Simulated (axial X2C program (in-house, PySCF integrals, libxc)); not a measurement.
**Working with the constants of ThH⁺**

A bond curve at the PBE0 level, 2c, was computed with an in-house relativistic program for diatomic molecules (basis Th dyall-v3z [15s17p12d8f5g], H dyall-v3z [6s2p1d] (cores contracted in-house)) for the state Ω = 1 (⟨Sz⟩ = -0.95, ⟨Lz⟩ = 1.95 at PBE0). Its fit gives Re = 1.9875 Å, ωe = 1673.0 cm⁻¹, ωexe = 16.5 cm⁻¹ and αe = 6.976e-02 cm⁻¹; the masses are 232.0380 and 1.0078 u. Two-component means X2C with spin–orbit coupling and atomic mean-field Coulomb and Gaunt terms.

Q: Find the reduced mass, Be and the force constant.

A: From the PBE0 values: μ = 1.0034 u. Be = 16.8576/(μ Re²) = 4.253 cm⁻¹. k = 5.8918×10⁻⁷ μ ωe² = 1.65 mdyn/Å.

Q: Where do the fundamental and the first overtone lie?

A: ν(1←0) = ωe − 2ωexe = 1640.0 cm⁻¹; ν(2←0) = 2ωe − 6ωexe = 3247.0 cm⁻¹.

Q: Estimate De from a Morse curve and compare with the computed well depth of 3.102 eV to Th+ + H.

A: De(Morse) = ωe²/(4ωexe) = 5.258 eV against 3.102 eV computed, a ratio of 1.70. The extrapolation overshoots: the well softens faster than a Morse curve, or the lowest atomic limit lies below the one to which the curve heads.

Q: Scale the constants to the deuteride (D 2.0141 u) within the Born–Oppenheimer picture.

A: ρ = √(μH/μD) = 0.7089; ωe = 1186.0, ωexe = 8.29, Be = 2.137 cm⁻¹; the zero-point energy falls by 241 cm⁻¹.

Q: Estimate the centrifugal constant by the Kratzer relation.

A: D = 4Be³/ωe² = 1.10e-04 cm⁻¹.

The state is a single determinant with fixed occupations, the lowest that a limited PBE0 search found. Dissociation energies refer to the lowest single-determinant-based atoms at the same level and basis. Density functionals use the spin component along the axis (collinear). PBE0 can misorder states that lie within some tenths of an eV, so this need not be the ground state of the molecule. The nearest other 2c determinant of the search, Ω = 3, lies 0.42 eV up at the distance of the search. The functionals have no current-density term, which raises determinants with orbital currents, atoms included. With several unpaired electrons one determinant need not be a pure state.

Timing: the run behind this (2 atoms in its input) took 29 s on one thread (processor not recorded).
